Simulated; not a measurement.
**Cost against result**

Saddle point of CH6BFO2, singlet (CH₅BO₂ ([CH3][B]([OH])[OH]) + HF → BH₂O₂F ([OH][B]([OH])[F]) + CH₄; bonds formed: B1–F6, C2–H5; bonds broken: B1–C2, H5–F6), PBE0-D4/def2-TZVP structure:

```xyz
11
angstrom
B -0.3467 0.0764 -0.4618
C 0.4961 -0.0332 1.0956
O -0.7726 -1.1197 -0.9897
O -1.1862 1.1565 -0.4398
H 1.0658 0.3342 -0.0856
F 1.1206 0.4902 -1.2496
H -0.4801 -0.1841 1.5592
H 1.0973 -0.9214 1.2922
H 0.9225 0.8421 1.5925
H -0.0679 -1.7397 -1.1810
H -1.8486 1.0989 -1.1320
```

Barriers are electronic and count from the start structure reached by relaxing down the imaginary mode.

Program: an electronic-structure code. Basis: as named in each row. Cores are frozen in the correlated methods. B3LYP uses VWN-RPA correlation. Extrapolation: Hartree–Fock as exp(−7.88 √X), correlation as X^−2.97.

Times are rough, for one single point on 4 threads of a shared host (Intel Xeon Platinum 8259CL).

The estimate by CCSD(T) at an estimated basis limit (MP2 extrapolated from triple and quadruple zeta, plus CCSD(T) − MP2 in triple zeta) is 189.8 kJ/mol.

| method | basis | time (s) | barrier (kJ/mol) | method less estimate |
| --- | --- | --- | --- | --- |
| HF | STO-3G | under 1 | 301.9 | 112.1 |
| PBE-D4 | STO-3G | under 1 | 114.9 | -74.9 |
| SPW92 | def2-SVP | under 1 | 88.6 | -101.1 |
| B3LYP-D4 | 6-31G | under 1 | 166.7 | -23.1 |
| PBE-D4 | def2-SVP | under 1 | 118.8 | -70.9 |
| PBE0-D4 | def2-SVP | under 1 | 142.7 | -47.0 |
| SPW92 | def2-TZVPP | 1 | 126.0 | -63.8 |
| BLYP-D4 | def2-TZVPP | 2 | 172.4 | -17.3 |
| PBE-D4 | def2-TZVPP | 2 | 152.8 | -37.0 |
| B3LYP-D4 | def2-TZVPP | 2 | 183.8 | -5.9 |
| BHLYP-D4 | def2-TZVPP | 2 | 202.7 | 12.9 |
| PBE0-D4 | def2-TZVPP | 2 | 169.4 | -20.3 |
| CAM-B3LYP-D4 | def2-TZVPP | 2 | 183.3 | -6.4 |
| r2SCAN-D4 | def2-TZVPP | 3 | 158.3 | -31.5 |
| wB97M-V | def2-SVP | 3 | 143.7 | -46.1 |
| r2SCAN0-D4 | def2-TZVPP | 3 | 171.8 | -18.0 |
| RPA on PBE | def2-TZVPP | 4 | 181.2 | -8.5 |
| CCSD(T) | def2-SVP | 4 | 178.2 | -11.6 |
| B2PLYP | def2-TZVPP | 4 | 186.1 | -3.7 |
| PBE-QIDH | def2-TZVPP | 4 | 179.3 | -10.4 |
| wB97X-V | def2-TZVPP | 6 | 176.8 | -12.9 |
| B97M-V | def2-TZVPP | 6 | 176.7 | -13.1 |
| wB97M-V | def2-TZVPP | 6 | 174.0 | -15.8 |
| MP2 | def2-QZVPP | 20 | 182.0 | -7.7 |
| CCSD(T) | def2-TZVPP | 88 | 185.2 | -4.6 |

All methods are single points on the PBE0-D4 structures.

The T1 diagnostic stays at or below 0.013.

Labels in which every atom is bracketed show which atoms are joined, not bond orders.
